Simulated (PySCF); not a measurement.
Isomers C5H9FO3Si:

A. SMILES C/C(=C/C(=O)O)O[SiH2]CF
B. `CC(=O)[C@@H]1[C@H](O[SiH3])O[C@H]1F`
C. `O=C(O)/C=C(/CCF)[SiH2]O`

Spectrum 1. $^{1}$H NMR (300 MHz, computed): δ 6.49 (s, 1H), 6.39 (br s, 1H), 5.02 (s, 2H), 4.73 (m, 2H), 2.85 (m, 2H), 2.37 (br s, 1H). $^{13}$C{$^{1}$H} NMR (computed): δ 188.8 (C), 175.1 (C), 133.1 (CH), 90.0 (CH2), 45.5 (CH2).

Spectrum 2. $^{1}$H NMR (300 MHz, computed): δ 6.75 (m, 1H), 6.36 (m, 1H), 4.77 (s, 3H), 3.55 (m, 1H), 2.40 (s, 3H). $^{13}$C{$^{1}$H} NMR (computed): δ 207.8 (C), 113.9 (CH), 99.7 (CH), 63.7 (CH), 32.4 (CH3).

Spectrum 3. $^{1}$H NMR (300 MHz, computed): δ 5.63 (br s, 1H), 5.43 (s, 1H), 5.20 (m, 2H), 5.18 (m, 2H), 2.08 (s, 3H). $^{13}$C{$^{1}$H} NMR (computed): δ 176.7 (C), 170.9 (C), 103.9 (CH), 78.4 (CH2), 26.2 (CH3).

No relativistic terms, one computed conformer, no solvent, equivalent nuclei averaged. Geometry: GFN2-xTB; σ from GIAO-PBE0/pcSseg-1; PySCF 2.14.0 with density-fitted response routines.

Scale: TMS for $^{1}$H (σref 31.72) and $^{13}$C (σref 186.93) (reference shieldings calculated alike). Splittings of carbon signals by F and P are missing where no couplings were computed. Where no couplings were computed, multiplicities follow the n + 1 count of equivalent neighbours, and m marks all less simple cases (inequivalent or close neighbours, rings, F or P nearby). Acid and N–H amide carbonyl carbons lie up to 10 ppm further downfield in solution (hydrogen bonding). Shifts are as computed. Against solution values, carbons near 30 ppm lie about +3 ppm off and those near 130 ppm about +5 ppm. Of 1309 compounds with measured shifts, 239 miss one by over three times the rms of a fit or turn the order of signals round; such compounds aren't used in these exercises. OH and NH positions are gas-phase values without hydrogen bonding to other molecules.

Task: Match each spectrum to its structure.

Result: 1–C, 2–B, 3–A.

- Spectrum 1 (C): 5 $^{13}$C signals; δC 188.8 is a β carbon of a C=C–C=O unit; δC 175.1 is a carboxylic acid carbon.
- Spectrum 2 (B): 5 $^{13}$C signals; δC 207.8 is a ketone carbonyl carbon; δC 113.9 is an sp3 CH bonded to F and O.
- Spectrum 3 (A): 5 $^{13}$C signals; δC 176.7 is an alkene carbon bearing oxygen; δC 170.9 is a carboxylic acid carbon.

Time and hardware: 3 timed runs behind this (PBE0/pcSseg-1 NMR shielding; inputs of 19 atoms) took 39 to 69 s of wall time each, on one thread of Arm Neoverse V1 or Arm Neoverse V2. The hosts were shared with other jobs, which can slow a run.
